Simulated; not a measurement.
Values are calculated unless marked as measured or tabulated.
A nucleus of charge 96.25 with 95 electrons, configuration [Rn] 5f7 7s2. Code: a radial shooting solver on a logarithmic mesh with Libxc functionals. Model: Dirac Kohn-Sham, PBEsol, spin-unpolarised, spherical densities, finite nucleus; open shells are shared between the two j in proportion to 2j + 1; Fermi nuclear charge, rms radius 5.82 fm (estimated from 0.836 A^(1/3) + 0.57 fm). Some entries of the table are withheld. Estimate them.

| orbital | occ. | eigenvalue (eV) | r(max) (bohr) |
|---|---|---|---|
| 1s1/2 | 2 | -129161.8 | 0.007476 |
| 2s1/2 | 2 | (1) | 0.04529 |
| 2p1/2 | 2 | -23752.45 | 0.03186 |
| 2p3/2 | 4 | -18952.83 | 0.04136 |
| 3s1/2 | 2 | -6300.376 | 0.1281 |
| 3p1/2 | 2 | -5925.097 | 0.1182 |
| 3p3/2 | 4 | -4806.210 | 0.1369 |
| 3d3/2 | 4 | -4208.832 | (2) |
| 3d5/2 | 6 | -3987.726 | (3) |
| 4s1/2 | 2 | -1657.912 | 0.2845 |
| 4p1/2 | 2 | -1485.011 | 0.2798 |
| 4p3/2 | 4 | -1186.565 | 0.3157 |
| 4d3/2 | 4 | -910.9139 | 0.3027 |
| 4d5/2 | 6 | -856.8813 | 0.3128 |
| 4f5/2 | 6 | -493.7876 | 0.2630 |
| 4f7/2 | 8 | -479.1676 | 0.2674 |
| 5s1/2 | 2 | -386.9808 | 0.5837 |
| 5p1/2 | 2 | -317.1983 | (4) |
| 5p3/2 | 4 | -242.4616 | (5) |
| 5d3/2 | 4 | -139.7445 | 0.7153 |
| 5d5/2 | 6 | -128.5710 | 0.7385 |
| 6s1/2 | 2 | -67.1097 | 1.226 |
| 6p1/2 | 2 | (6) | 1.328 |
| 6p3/2 | 4 | (7) | 1.527 |
| 5f5/2 | 3 | -18.7221 | 0.9014 |
| 5f7/2 | 4 | -17.2509 | 0.9192 |
| 7s1/2 | 2 | -12.4401 | 3.006 |

Answer. 
(1) 2s1/2 eigenvalue (eV): -24559.24
(2) 3d3/2 r(max) (bohr): 0.1049
(3) 3d5/2 r(max) (bohr): 0.1098
(4) 5p1/2 r(max) (bohr): 0.5974
(5) 5p3/2 r(max) (bohr): 0.6701
(6) 6p1/2 eigenvalue (eV): -46.2232
(7) 6p3/2 eigenvalue (eV): -33.8152

The calculation behind this took 0.22 s (wall time) on one thread (processor not recorded).
